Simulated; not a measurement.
Th, 90 electrons, occupied as [Rn] 6d2 7s2.

All-electron calculation, Dirac Kohn-Sham, PBEsol, spin-unpolarised, spherical densities, point nucleus; open shells fill j = l - 1/2 first. Program: a radial shooting solver on a logarithmic mesh with Libxc functionals.

Energy parts (hartree):
total: -26529.9210
kinetic: 32177.6767
electron-nucleus: -68184.5432
Hartree: 9929.8154
exchange-correlation: -452.8700

Orbitals (lengths in bohr, moments of r in powers of bohr; <r^-3> diverges for s and p1/2):
orbital  occ.  eigenvalue (hartree)       <r^4>      <r>      <r^2>  <r^-3>
1s1/2       2             -4034.378   2.197e-07  0.01409  0.0002781       -
2s1/2       2             -747.2625  0.00003017  0.05843   0.004115       -
2p1/2       2             -719.9322  0.00001739  0.04746   0.002850       -
2p3/2       4             -593.7681  0.00003173  0.05742   0.004018   32610
3s1/2       2             -187.2213    0.001076   0.1521    0.02662       -
3p1/2       2             -174.8385   0.0009169   0.1431    0.02398       -
3p3/2       4             -145.9429    0.001422   0.1610    0.03014    8009
3d3/2       4             -126.2245   0.0009061   0.1390    0.02268    1422
3d5/2       6             -120.2970    0.001029   0.1444    0.02433    1108
4s1/2       2             -47.03627     0.02215   0.3315     0.1242       -
4p1/2       2             -41.50488     0.02272   0.3303     0.1243       -
4p3/2       4             -34.05408     0.03403   0.3665     0.1526    2084
4d3/2       4             -25.21149     0.03631   0.3644     0.1531   345.1
4d5/2       6             -23.83414     0.04067   0.3754     0.1622   261.9
4f5/2       6             -12.23219     0.04572   0.3677     0.1589   63.48
4f7/2       8             -11.88104     0.04835   0.3732     0.1636   59.57
5s1/2       2             -10.34811      0.4168   0.6979     0.5445       -
5p1/2       2              -8.24331      0.5090   0.7286     0.5962       -
5p3/2       4              -6.53244      0.7691   0.8079     0.7326   476.9
5d3/2       4              -3.46028       1.365   0.9138     0.9487   64.12
5d5/2       6              -3.20878       1.546   0.9423      1.009   48.04
6s1/2       2              -1.66960       9.966    1.537      2.639       -
6p1/2       2              -1.06370       16.37    1.721      3.326       -
6p3/2       4              -0.77533       27.41    1.949      4.276   77.70
7s1/2       2              -0.16043       533.3    4.070      18.68       -
6d3/2       2              -0.12045       231.7    3.077      11.17   4.976
6d5/2       0              -0.10166       296.0    3.255      12.54   3.498

The highest occupied level is 6d3/2 at -3.278 eV. For comparison, the ionisation energy in NIST's Atomic Spectra Database is 6.307 eV (measured). In exact Kohn-Sham theory the highest level is minus the ionisation energy, but local and semilocal functionals leave it too shallow, through self-interaction and a potential that decays too fast; potentials with the right tail come closer. Summed over all electrons, <r^2> = 109.2 bohr^2, which gives a Langevin (diamagnetic) susceptibility term of -86.5 x 10^-6 cm^3/mol.

Beside tabulated values, note that spin-unpolarised runs miss the spin-polarisation part of the exchange energy of open shells.

Time and hardware: the run behind this took 0.28 s of wall time on one thread (processor not recorded).
